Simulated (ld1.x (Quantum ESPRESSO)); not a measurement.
**LDA (PZ) PAW dataset for Er, scalar-relativistic all-electron reference.**

Input for ld1.x (Quantum ESPRESSO) 7.5:

```
&input
   title='Er', zed=68., rel=1, dft='PZ', iswitch=3,
   config='[Xe] 4f12 5d0 6s2 6p0',
   nld=4, rlderiv=3.95, eminld=-4.0, emaxld=5.0, deld=0.02
 /
 &inputp
   pseudotype=3, lpaw=.true., tm=.true., lloc=-1, rcloc=2.50,
   nlcc=.true., new_core_ps=.true.,
   which_augfun='BESSEL', rmatch_augfun=1.05,
   file_pseudopw='Er.UPF', file_wfcaegen='ae.wfc', file_wfcncgen='nc.wfc', file_beta='beta', file_chi='chi', file_wfcusgen='us.wfc'
 /
8
6S  1  0   2.00   0.00  3.25  3.65  0.0
6S  1  0   0.00   1.30  3.25  3.65  0.0
5P  2  1   6.00   0.00  2.00  2.65  0.0
6P  3  1   0.00   0.00  2.00  2.65  0.0
5D  3  2   0.00   0.00  2.50  3.30  0.0
5D  3  2   0.00   0.60  2.50  3.30  0.0
4F  4  3  12.00   0.00  1.15  1.40  0.0
4F  4  3   0.00   1.85  1.15  1.40  0.0
 &test
   configts(1)='4f12 5p6 5d0 6s2 6p0'
 /
```

Command:

```bash
ld1.x < Er.in > Er.out
```

Resulting log (shortened: banner, matrices, multipoles, cross overlaps and the repeated all-electron block are left out):

```
[... start of the log left out ...]

       Warning: n=2, l=1 expected 0 nodes, found 1
       Setting wfc to zero for this iteration
       (This warning will only be printed once per wavefunction)

       Zero norm: self consistency problem; state:  4 (l=  0, j=0.0)
       Zero norm: self consistency problem; state:  1 (l=  3, j=0.0)
       Zero norm: self consistency problem; state:  2 (l=  1, j=0.0)
       Zero norm: self consistency problem; state:  4 (l=  0, j=0.0)
       Zero norm: self consistency problem; state:  1 (l=  3, j=0.0)
       Zero norm: self consistency problem; state:  4 (l=  0, j=0.0)
       Zero norm: self consistency problem; state:  1 (l=  3, j=0.0)
       Zero norm: self consistency problem; state:  2 (l=  1, j=0.0)
       Zero norm: self consistency problem; state:  4 (l=  0, j=0.0)
       Zero norm: self consistency problem; state:  1 (l=  3, j=0.0)
       Zero norm: self consistency problem; state:  2 (l=  1, j=0.0)
       Zero norm: self consistency problem; state:  4 (l=  0, j=0.0)
       Zero norm: self consistency problem; state:  1 (l=  3, j=0.0)
       Zero norm: self consistency problem; state:  2 (l=  1, j=0.0)
       Zero norm: self consistency problem; state:  4 (l=  0, j=0.0)
       Zero norm: self consistency problem; state:  1 (l=  3, j=0.0)
       Zero norm: self consistency problem; state:  2 (l=  1, j=0.0)
       Zero norm: self consistency problem; state:  4 (l=  0, j=0.0)
       Zero norm: self consistency problem; state:  1 (l=  3, j=0.0)
       Zero norm: self consistency problem; state:  2 (l=  1, j=0.0)
       Zero norm: self consistency problem; state:  4 (l=  0, j=0.0)
       Zero norm: self consistency problem; state:  1 (l=  3, j=0.0)
       Zero norm: self consistency problem; state:  2 (l=  1, j=0.0)
       Zero norm: self consistency problem; state:  4 (l=  0, j=0.0)

 %%%%%%%%%%%%%%%%%%%%%%%%%%%%%%%%%%%%%%%%%%%%%%%%%%%%%%%%%%%%%%%%%%%%%%%%%%%%%%
     Error in routine run_pseudo (1):
     Errors in PS-KS equation
 %%%%%%%%%%%%%%%%%%%%%%%%%%%%%%%%%%%%%%%%%%%%%%%%%%%%%%%%%%%%%%%%%%%%%%%%%%%%%%

     stopping ...
```

The run stopped because the pseudo-atom solver did not find the valence states with the expected number of nodes, which is the usual sign of a ghost state.

The run took about 0.87 s on one core of a shared server CPU.
